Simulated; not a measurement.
`F[SiH2]I` + `C#CO` → `C#CO[SiH2]F` + HI  (ligand exchange at the Si–I bond)

Isolated molecules relaxed with PBE0-D4/def2-TZVP; ΔE leaves out vibrations. CCSD(T)/CBS adds triple-zeta CCSD(T) − MP2 to the extrapolated MP2 energy (def2 sets, frozen cores). This one scheme is used for every species. Functionals use def2-TZVPP. Elements past krypton have def2 core potentials. For I outer-core shells are correlated without core-valence functions, which leaves a few kJ/mol of doubt a bond. Each species was taken in one conformer, which may not be the lowest.

Question: Is it downhill or uphill in electronic energy at CCSD(T)/CBS, and by how much? (An estimate is asked.)

Answer: Computed: Downhill: ΔE = -18.9 kJ/mol.

Question: What do these levels give: B97M-V, PBE0-D4, B2PLYP, BLYP, SCS-MP2/def2-TZVPP, CCSD(T)/def2-TZVPP? (Best estimate.)

Answer: The calculation gave: B97M-V -24.7, PBE0-D4 -9.0, B2PLYP -24.0, BLYP -21.1, SCS-MP2/def2-TZVPP -27.1, CCSD(T)/def2-TZVPP -27.0 kJ/mol.

Largest T1 diagnostic among the species: 0.013.

From BLYP to BHLYP (50 % exact exchange), in def2-TZVPP and without D4, ΔE moves by −5.8 kJ/mol. Leaving LDA and LC-ωPBE aside and taking each functional with its dispersion term where it has one, the values, not all of them listed here, spread over 21.9 kJ/mol, from CAM-B3LYP-D4 to PBE-D4. LDA lies −6.2 kJ/mol from PBE without D4. At CCSD(T), def2-SVP lies −3.1 kJ/mol from the extrapolated value and def2-TZVPP −8.1 kJ/mol.

Wall times of runs on species here (2 to 8 atoms): CCSD(T)/def2-SVP single point (4 runs), 0.3 to 17 s each; CAM-B3LYP-D4/def2-TZVPP single point (4 runs), 0.45 to 18 s each; CCSD(T)/def2-TZVPP single point (4 runs), 0.8 s to 3.1 min each; PBE0-D4/def2-TZVP vibrational analysis (4 runs), 3.6 s to 4.3 min each. They ran on 2 to 4 threads of Arm Neoverse V2 or Intel Xeon at 2.5 GHz (where recorded). Some hosts were shared with other jobs. The program was a development build.
